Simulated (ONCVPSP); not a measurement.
# Varying the ONCV potential for curium (Cm)

Base potential:

curium (Cm), optimised norm-conserving Vanderbilt (ONCV), made with ONCVPSP 4.0.1 (PBE, scalar-relativistic). Core [Xe] 4f14 5d10, reference 5f6 6s2 6p6 6d2 7s2. Waves: 6s+7s: rc 2.50 bohr, ncon 4, nbas 9, qcut 4.6 1/bohr, 2 projectors; 6p: rc 2.40 bohr, ncon 4, nbas 7, qcut 6.7 1/bohr, 2 projectors, debl 4 Ha; 6d: rc 3.85 bohr, ncon 4, nbas 9, qcut 3.2 1/bohr, 1 projector; 5f: rc 1.30 bohr, ncon 4, nbas 9, qcut 12.4 1/bohr, 1 projector. Local part: polynomial inside 1.25 bohr (lpopt 5, dvloc0 0 Ha). Core correction: none.

Cutoffs, loose and tight: the cutoffs (Ha) at which the residual kinetic energy of the hardest occupied pseudo-wave falls to 1 and 0.1 mHa per electron. They do not see the model core or the augmentation charge, which bear on the density cutoff. Test errors are all-electron minus pseudo excitation energies from the reference, over the configurations 5f7 6s2 6p6 6d1 7s2; 5f7 6s2 6p6 6d1 7s1; 5f7 6s2 6p6 6d1 7s0; 5f8 6s2 6p6 6d1 7s0. A dash means not determined; rows that change the core or the reference have their own tests. The largest error is taken over the tests solved by every variant that gives reliable tests at all: 5f7 6s2 6p6 6d1 7s0; 5f7 6s2 6p6 6d1 7s1; 5f7 6s2 6p6 6d1 7s2.

A true bound ghost makes a file unfit for plane-wave use even where its test errors are small: the radial tests pick states by their node count and pass the ghost by.

```csv
change,outcome,"cutoff, loose","cutoff, tight",bound ghosts,GHOST(+) flags above zero,largest test error (meV)
base,generated,61 Ha,69 Ha,s,"p, d",-206
"local potential polynomial inside 1.25 bohr (lpopt 5, dvloc0 -2.5 Ha)",generated,61 Ha,69 Ha,s,"p, d",-195
"local potential polynomial inside 1.25 bohr (lpopt 5, dvloc0 -1 Ha)",generated,61 Ha,69 Ha,s,"p, d",-202
"local potential polynomial inside 1.25 bohr (lpopt 5, dvloc0 0.5 Ha)",generated,61 Ha,69 Ha,s,"p, d",-210
"local potential polynomial inside 1.25 bohr (lpopt 5, dvloc0 2 Ha)",generated,61 Ha,69 Ha,s,"p, d",-237
"local potential polynomial inside 1.25 bohr (lpopt 5, dvloc0 5 Ha)",generated,61 Ha,69 Ha,s,"p, d",-207
"local potential polynomial inside 1.25 bohr (lpopt 5, dvloc0 7.5 Ha)",generated,61 Ha,69 Ha,none,"s, p, d",-185
"local potential polynomial inside 1.25 bohr (lpopt 5, dvloc0 9 Ha)",generated,61 Ha,69 Ha,none,s,-192
```

(1) What comes out with this change to the base: local potential polynomial inside 1.25 bohr (lpopt 5, dvloc0 3 Ha)?

(2) What comes out with this change to the base: local potential polynomial inside 1.25 bohr (lpopt 5, dvloc0 6.5 Ha)?

Results:

(1) outcome: generated; cutoff, loose: 61 Ha; cutoff, tight: 69 Ha; bound ghosts: s; GHOST(+) flags above zero: p, d; largest test error (meV): -138.

(2) outcome: generated; cutoff, loose: 61 Ha; cutoff, tight: 69 Ha; bound ghosts: s; GHOST(+) flags above zero: p, d; largest test error (meV): -171.

Reading the sweep of the dvloc0 (base included, trends over the rows without a ghost): Bound ghosts are found at -2.5, -1, 0, 0.5, 2, 3, 5, 6.5 Ha.

Timing: 10 timed runs behind this needed 4.7 to 5.5 s of wall time each (median 5.2 s), on one thread (processor not recorded).
